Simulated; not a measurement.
`OB(O)CF` + NH₃ → `NB(O)O` + `CF`  (ligand exchange at a B–C bond)

Gas-phase electronic energies from the program, PBE0-D4/def2-TZVP geometries. CCSD(T)/CBS is the MP2 limit (def2-TZVPP, def2-QZVPP) plus CCSD(T) − MP2 in def2-TZVPP, frozen cores. This one scheme is used for every species. Functionals use def2-TZVPP. Each species was taken in one conformer, which may not be the lowest.

| level | ΔE (kJ/mol) |
| --- | --- |
| revPBE-D4 | -97.3 |
| r2SCAN0-D4 | -108.4 |
| BHLYP-D4 | -111.2 |
| MP2/def2-QZVPP | -107.6 |

(1) What does CCSD(T)/CBS give? (An estimate is asked.)

Largest T1 diagnostic among the species: 0.012.

Answers

(1) Computed: -104.3 kJ/mol. The listed levels differ from it by 7.0, -4.1, -6.9, -3.3 kJ/mol.

Leaving LDA and LC-ωPBE aside and taking each functional with its dispersion term where it has one, the values spread over 13.8 kJ/mol, from BHLYP-D4 to revPBE-D4. LDA lies −4.7 kJ/mol from PBE without D4. In def2-TZVPP, CCSD(T) changes the Hartree–Fock value by +13.6 kJ/mol (the triples alone add +1.9 kJ/mol) and MP2 changes it by +10.4 kJ/mol.

CCSD(T)/CBS has its own doubt, a few kJ/mol and more with outer-core shells, so smaller differences from it don't rank the levels.

Wall times of runs on species here (4 to 9 atoms): revPBE-D4/def2-TZVPP single point (4 runs), 0.55 to 2.4 s each; PBE0-D4/def2-TZVP vibrational analysis (4 runs), 7.5 s to 2.7 min each. They ran on 2 threads of AMD EPYC 7R13 or Arm Neoverse V1 (where recorded). Some hosts were shared, and the program was a development build.
